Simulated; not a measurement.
Reactions of CH3F3OSi (`OC(F)[SiH](F)F`).

Program: an electronic-structure code. Geometries: PBE0-D4/def2-TZVP. ΔE: electronic, gas phase. CCSD(T)/CBS is the MP2 limit (def2-TZVPP, def2-QZVPP) plus CCSD(T) − MP2 in def2-TZVPP, frozen cores. This one scheme is used for every species. DFT in def2-TZVPP. For Ge, Se outer-core shells are correlated without core-valence functions, which leaves a few kJ/mol of doubt a bond. Scalar relativity is left out up to krypton. One conformer a species, not always the lowest.

```csv
reaction,r2SCAN-D4 (kJ/mol),MP2/CBS(def2) (kJ/mol)
`OC(F)[SiH](F)F` + `CN([SiH2]O)[SiH](O)F` → `CN([SiH2]O)[SiH](F)F` + `O[C@@H](F)[Si@H](O)F`,-9,-9
`OC(F)[SiH](F)F` + `OCO[SiH2]F` → `OC[SiH](F)F` + `OC(F)O[SiH2]F`,-40,-37
`OC(F)[SiH](F)F` + HCl → `F[SiH](F)Cl` + `OCF`,-135,-141
`OC(F)[SiH](F)F` + H₂Se → `OC(F)[SeH]` + `F[SiH2]F`,14,11
`OC(F)[SiH](F)F` + `CO[SiH2]S[SiH3]` → `CO[SiH2]S[SiH](F)F` + `OC(F)[SiH3]`,-4,-2
`OC(F)[SiH](F)F` + H–F → `F[SiH](F)F` + `OCF`,-190,-190
`OC(F)[SiH](F)F` + `[OH][GeH3]` → `F[SiH](F)[O][GeH3]` + `OCF`,-170,-178
`OC(F)[SiH](F)F` + H₂ → `F[SiH2]F` + `OCF`,-41,-47
`OC(F)[SiH](F)F` + H–F → `OC(F)F` + `F[SiH2]F`,-18,0
`OC(F)[SiH](F)F` + `C=N` → `C=N[SiH](F)F` + `OCF`,-84,-90
```

Question: Give the CCSD(T)/CBS values in the same order. (Best estimate.)

Answer: Computed: -9, -36, -134, 16, -2, -187, -175, -48, -4, -85 kJ/mol.

Largest T1 diagnostic: 0.013, for `C=N[SiH](F)F`.

Wall times of runs on species here (2 to 15 atoms): PBE0-D4/def2-TZVPP single point (24 runs), 0.05 to 12 s each on 2 to 4 threads, plus one NVIDIA H100 GPU for 3 of the runs; PBE0-D4/def2-TZVP vibrational analysis (17 runs), 0.15 s to 5.5 min each on 2 to 4 threads. They ran on various AMD EPYC, Arm Neoverse and Intel Xeon processors (where recorded). Some hosts and some GPUs were shared, so the times are rough. The program was a development build.
